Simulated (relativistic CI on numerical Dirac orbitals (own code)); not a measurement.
## Ac⁶⁴⁺: sensitivity of the levels to the model

Base calculation: Dirac-Coulomb-Breit CI, separate exchange-only KLI orbitals for each configuration, a model potential for QED, unscaled Slater integrals.

CI space (outside the closed core [Ne]): 3s²3p⁶3d⁷, 3s²3p⁵3d⁸, 3s²3p⁴3d⁹, 3s3p⁶3d⁸, 3p⁶3d⁹, 3s3p⁵3d⁹, 3s²3p⁶3d⁶4s, 3s²3p⁶3d⁶4p, 3s²3p⁴3d⁸4s, 3s²3p⁶3d⁶4d, 3s²3p⁴3d⁸4p, 3s²3p⁵3d⁷4s, 3s²3p⁶3d⁶4f, 3s²3p⁵3d⁷4p, 3s²3p⁶3d⁵4s², 3s3p⁶3d⁷4s. Levels of other configurations are missing.

Variants: (1) configuration mixing switched off. Shifts of the energy above 3s²3p⁶3d⁷ ⁴F9/2, in eV, for the lowest level and the first level of each name with at least 55 % of one term (blank where a level changes its place among those of its configuration and J or its character, or is not in the variant):

```tsv
Level	Base	Δ(1)
3s²3p⁶3d⁷ ⁴F9/2	0.00	0.00
3s²3p⁶3d⁷ ⁴F7/2	162.51	-0.12
3s²3p⁶3d⁷ ²H11/2	180.63	-0.49
3s²3p⁶3d⁷ ²F7/2	191.05	+0.39
3s²3p⁶3d⁷ ²F5/2	195.90	+0.64
3s²3p⁶3d⁷ ²D3/2	220.37	+1.85
3s²3p⁶3d⁷ ⁴F5/2	333.53	+0.13
3s²3p⁶3d⁷ ²H9/2	344.25	-0.33
3s²3p⁵3d⁸ ⁴G°11/2	602.71	-0.51
3s²3p⁵3d⁸ ²D°5/2	617.97	+0.23
3s²3p⁵3d⁸ ⁴F°9/2	626.97	+0.16
3s²3p⁵3d⁸ ²P°3/2	661.99	+0.94
3s²3p⁵3d⁸ ⁴G°9/2	775.24	-0.33
3s²3p⁵3d⁸ ²H°11/2	801.08	-0.33
3s²3p⁵3d⁸ ²G°9/2	826.34	+0.18
3s²3p⁵3d⁸ ²F°5/2	842.77	+1.52
3s²3p⁵3d⁸ ⁴D°1/2	975.70	+1.02
3s²3p⁴3d⁹ ⁴F9/2	1254.28	-0.65
3s²3p⁴3d⁹ ²P1/2	1266.77	+0.23
3s²3p⁴3d⁹ ²D5/2	1291.18	-0.37
3s²3p⁴3d⁹ ⁴P1/2	1448.98	-0.21
```

At this charge energies of transitions that change n are usually good to better than 1 %, and those within a shell (Δn = 0) to a few per cent.

Ionisation energy from the two ground configurations alone: base 7265.36 eV. The NIST ASD value (theoretical) is 7265 eV.

LS names give the leading component of a level, which can be under half, so a name can repeat, a term be missing and a line seem to break the LS rules.

Run times: of two timed runs behind this, the shorter took 0.99 s of wall time and the longer 1 s, on one thread (processor not recorded).
